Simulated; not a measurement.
Reactions of C₃H₆AlFSi (`FC[C]1=[C]([SiH3])[AlH]1`).

Calculated with an electronic-structure code (gas phase, PBE0-D4/def2-TZVP geometries, no zero-point term in ΔE). CBS: MP2 limit from def2 TZ/QZ plus the TZ coupled-cluster correction, frozen cores. DFT in def2-TZVPP. def2 core potentials past Kr. For Br, Sn outer-core shells are correlated without core-valence functions, which leaves a few kJ/mol of doubt a bond. Scalar relativity is left out up to krypton. Each species was taken in one conformer, which may not be the lowest.

```csv
reaction,PBE-D4 (eV),CCSD(T)/CBS(def2) (eV)
`FC[C]1=[C]([SiH3])[AlH]1` + `C[NH][AlH][F]` → `C[N]([SiH3])[AlH][F]` + `FC[C]1=[CH][AlH]1`,-0.20,-0.29
`FC[C]1=[C]([SiH3])[AlH]1` + `[OH][SnH2][OH]` → `[OH][SnH2][O][SiH3]` + `FC[C]1=[CH][AlH]1`,-0.67,-0.85
`FC[C]1=[C]([SiH3])[AlH]1` + `C[O][AlH][SH]` → `C[O][AlH][S][SiH3]` + `FC[C]1=[CH][AlH]1`,-0.39,-0.40
`FC[C]1=[C]([SiH3])[AlH]1` + `[OH][Al]([OH])[Br]` → `[OH][Al]([Br])[O][SiH3]` + `FC[C]1=[CH][AlH]1`,-0.70,-0.88
`FC[C]1=[C]([SiH3])[AlH]1` + `CN[SiH2]F` → `CN([SiH3])[SiH2]F` + `FC[C]1=[CH][AlH]1`,-0.20,-0.30
`FC[C]1=[C]([SiH3])[AlH]1` + `[SiH3]S[SiH2]S` → `[SiH3]S[SiH2]S[SiH3]` + `FC[C]1=[CH][AlH]1`,-0.50,-0.50
```

Largest T1 diagnostic: 0.014, for `[OH][SnH2][OH]`.

Wall-clock times of runs on species here: PBE0-D4/def2-TZVP vibrational analysis (8 runs), 40 s to 4.7 min each. They ran on 2 to 4 threads of various AMD EPYC, Arm Neoverse and Intel Xeon processors (where recorded). Some shared hosts; development build.
